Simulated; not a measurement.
Problem. Bk IV, configuration [Rn] 5f8. Method: Dirac Kohn-Sham, PBE, spin-unpolarised, spherical densities, point nucleus; open shells are shared between the two j in proportion to 2j + 1; speed of light set to 1370.36 atomic units (10 times the physical value, a model run); computed with a radial shooting solver on a logarithmic mesh with Libxc functionals. Some entries of the table are withheld. Estimate them.

| orbital | occ. | eigenvalue (hartree) | <r^2> (bohr^2) | <1/r> (bohr^-1) |
|---|---|---|---|---|
| 1s1/2 | 2 | -4127.158 | 0.0003234 | 96.68 |
| 2s1/2 | 2 | -724.8413 | 0.004944 | 22.99 |
| 2p1/2 | 2 | -702.5871 | 0.003623 | 23.04 |
| 2p3/2 | 4 | -701.3226 | 0.003634 | 22.98 |
| 3s1/2 | 2 | -186.5373 | 0.02957 | 9.091 |
| 3p1/2 | 2 | -175.5307 | (1) | 9.058 |
| 3p3/2 | 4 | -175.2417 | (2) | 9.043 |
| 3d3/2 | 4 | (3) | 0.02028 | (4) |
| 3d5/2 | 6 | (5) | 0.02030 | (6) |
| 4s1/2 | 2 | -49.03601 | 0.1304 | 4.160 |
| 4p1/2 | 2 | -43.85796 | 0.1301 | 4.086 |
| 4p3/2 | 4 | -43.78146 | 0.1304 | 4.081 |
| 4d3/2 | 4 | -34.11355 | 0.1276 | 3.938 |
| 4d5/2 | 6 | -34.09382 | 0.1277 | 3.937 |
| 4f5/2 | 6 | -20.62722 | 0.1163 | 3.719 |
| 4f7/2 | 8 | -20.62124 | 0.1163 | 3.719 |
| 5s1/2 | 2 | -11.45752 | 0.5352 | 1.964 |
| 5p1/2 | 2 | -9.38157 | 0.5784 | 1.876 |
| 5p3/2 | 4 | -9.36246 | 0.5795 | 1.874 |
| 5d3/2 | 4 | -5.69973 | 0.7047 | 1.677 |
| 5d5/2 | 6 | -5.69557 | 0.7051 | 1.676 |
| 6s1/2 | 2 | -2.33080 | 2.646 | 0.8357 |
| 6p1/2 | 2 | -1.74323 | 3.287 | 0.7455 |
| 6p3/2 | 4 | -1.74020 | 3.294 | 0.7446 |
| 5f5/2 | 3.42857 | -1.43896 | 1.377 | 1.221 |
| 5f7/2 | 4.57143 | -1.43827 | 1.378 | 1.221 |

Solution. 
(1) 3p1/2 <r^2> (bohr^2): 0.02689
(2) 3p3/2 <r^2> (bohr^2): 0.02695
(3) 3d3/2 eigenvalue (hartree): -154.7055
(4) 3d3/2 <1/r> (bohr^-1): 9.000
(5) 3d5/2 eigenvalue (hartree): -154.6244
(6) 3d5/2 <1/r> (bohr^-1): 8.996

Cost: the calculation behind this took 0.23 s of wall time on one thread (processor not recorded).
